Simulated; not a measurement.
H₆OSi₃, SMILES `O[SiH]1[SiH2][SiH2]1` (H–O–Si–Si torsion 43°) with one electron removed (charge 1, multiplicity 2), frozen-core CCSD(T)/cc-pVTZ // r2SCAN-D4/def2-TZVP. The run hit its time limit unfinished.

Input:
```yaml
crystal:
  periodic: [false, false, false]
  atoms:
    - { symbol: O, position_ang: [2.462743, -0.48408, -0.174946] }
    - { symbol: Si, position_ang: [0.959226, -0.311404, 0.482604] }
    - { symbol: Si, position_ang: [-0.651951, 1.330196, 0.211309] }
    - { symbol: Si, position_ang: [-1.133036, -0.933346, -0.292892] }
    - { symbol: H, position_ang: [2.556181, -0.290496, -1.111991] }
    - { symbol: H, position_ang: [1.061028, -0.654664, 1.921014] }
    - { symbol: H, position_ang: [-1.176224, 2.140498, 1.341483] }
    - { symbol: H, position_ang: [-0.696035, 2.085318, -1.069096] }
    - { symbol: H, position_ang: [-2.023835, -1.860178, 0.452802] }
    - { symbol: H, position_ang: [-1.358097, -1.021843, -1.760285] }
basis:
  gaussian: { orbitals: cc-pVTZ }
correlation:
  method: ccsd_t
total_charge: 1
magnetization:
  spin_polarized: true
  initial_magnetization: 1
```

The last lines of the output:

```
1246 factors; integrals over basis functions are off by at most 1.3e-3 eV
mean field evaluation 1: about -25706.6334 eV, gradient 3.7e1 eV
mean field evaluation 2: about -25706.6476 eV, gradient 3.7e1 eV
mean field evaluation 4: about -25712.4684 eV, gradient 3.3e0 eV
mean field evaluation 8: about -25712.6126 eV, gradient 1.9e-1 eV
mean field evaluation 16: about -25712.6139 eV, gradient 2.1e-6 eV
mean field evaluation 32: about -25712.6139 eV, gradient 3.0e-3 eV
mean field evaluation 64: about -25712.6133 eV, gradient 6.3e-8 eV
mean field evaluation 96: about -25712.6127 eV, gradient 8.0e-2 eV
mean field evaluation 128: about -25712.6090 eV, gradient 1.4e-2 eV
mean field evaluation 160: about -25712.6133 eV, gradient 3.0e-4 eV
mean field evaluation 192: about -25708.3521 eV, gradient 5.2e0 eV
mean field evaluation 224: about -25708.4826 eV, gradient 9.7e-2 eV
mean field evaluation 256: about -25708.4984 eV, gradient 2.7e-3 eV
mean field evaluation 288: about -25712.6112 eV, gradient 2.6e-2 eV
mean field -25712.61663677 eV, -944.9212327639 hartree, gradient 2.7e-6 eV, S^2 0.783779; 12 other end points of the search recorded, 0 dependent functions left out
determinant -25712.61663677 eV, -944.9212327639 hartree, with singles and doubles -25729.98214983 eV, -945.5594035978 hartree
determinant -25712.61390334 eV, -944.9211323122 hartree, with singles and doubles -25730.05032314 eV, -945.5619089209 hartree
determinant -25712.61330025 eV, -944.9211101489 hartree, with singles and doubles -25729.97715719 eV, -945.5592201218 hartree
determinant -25712.61117715 eV, -944.9210321265 hartree, with singles and doubles -25730.03178127 eV, -945.5612275196 hartree
determinant -25712.60214160 eV, -944.9207000760 hartree, with singles and doubles -25729.93378424 eV, -945.5576261954 hartree
determinant -25712.61663677 eV, -944.9212327639 hartree, with singles and doubles -25729.78223400 eV, -945.5520568265 hartree
determinant -25712.61390334 eV, -944.9211323122 hartree, with singles and doubles -25729.80932584 eV, -945.5530524334 hartree
determinant -25712.61330025 eV, -944.9211101489 hartree, with singles and doubles -25729.77972571 eV, -945.5519646488 hartree
determinant -25712.61117715 eV, -944.9210321265 hartree, with singles and doubles -25729.80173829 eV, -945.5527735962 hartree
```
